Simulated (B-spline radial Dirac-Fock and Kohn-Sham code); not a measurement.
**Conversion-electron coefficients: Md, 154 keV**

Z = 101 (mendelevium), transition energy 154 keV. Calculated with a radial atomic solver, using a Dirac-Hartree-Slater potential of the neutral atom with a Latter tail (no hole, which puts coefficients of high multipoles low close above an edge), finite nucleus with surface currents. Subshells that would emit electrons below 1 keV are left out.

```tsv
subshell	electron energy (keV)	E2	E3	E4	M1	M2
K	7.70	0.110	0.0490	0.0142	11.5	34.9
L1	125.56	0.182	2.49	21.5	2.23	15.9
L2	126.40	1.93	32.8	318	0.335	2.22
L3	132.62	0.892	11.8	105	0.00799	2.97
M1	146.59	0.0574	0.890	8.71	0.545	4.36
M2	146.99	0.538	10.1	110	0.0922	0.674
M3	148.46	0.267	3.68	34.3	0.00225	0.912
M4	149.10	0.00453	0.152	10.8	0.000144	0.0179
M5	149.38	0.00183	0.206	8.19	7.51e-05	0.000747
total		4.31	68.0	686	14.9	64.3
```

Problem. For a pure M2 transition, what fraction of decays emits a photon?

Solution. 1/(1 + α) = 0.0153 with the total α = 64.3; the total includes the outer subshells that are not listed.
